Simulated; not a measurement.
Lv, configuration [Rn] 5f14 6d10 7s2 7p4 (a chosen configuration; the ground configuration is not known). Method: Dirac Kohn-Sham, PBE, spin-unpolarised, spherical densities, finite nucleus; open shells fill j = l - 1/2 first; Fermi nuclear charge, rms radius 6.12 fm (estimated from 0.836 A^(1/3) + 0.57 fm); computed with a radial shooting solver on a logarithmic mesh with Libxc functionals.

Normalised radial functions P(r) = r R(r) (large component), r in bohr:

```
   r/bohr * 5f7/2, o 6d3/2 (the largest magnitude, 1.2, reaches the edge; | marks zero, & curves that meet)
  0.00218                             &
 0.003552                             &
 0.005787                             &
 0.009427                             &
  0.01523                             *o
  0.02482                             * o
  0.04043                             | *  o
  0.06534                             |    *o
   0.1064                             |o           *
   0.1734                     o       |                 *
   0.2825                             |&
   0.4565  *                          |           o
   0.7436  *                  o       |
    1.211       o            *        |
    1.958                 o          *|
    3.189                           o *
    5.195                             &
    8.464                             &
```

5f7/2: eigenvalue -118.48 eV, 1 radial node at r = 0.287 bohr, <r> = 0.649 bohr, 90 % of the charge inside 0.969 bohr. 6d3/2: eigenvalue -27.961 eV, 3 radial nodes at r = 0.109, 0.278, 0.642 bohr, <r> = 1.36 bohr, 90 % of the charge inside 2.00 bohr.

The run behind this took 0.18 s (wall time) on one thread (processor not recorded).
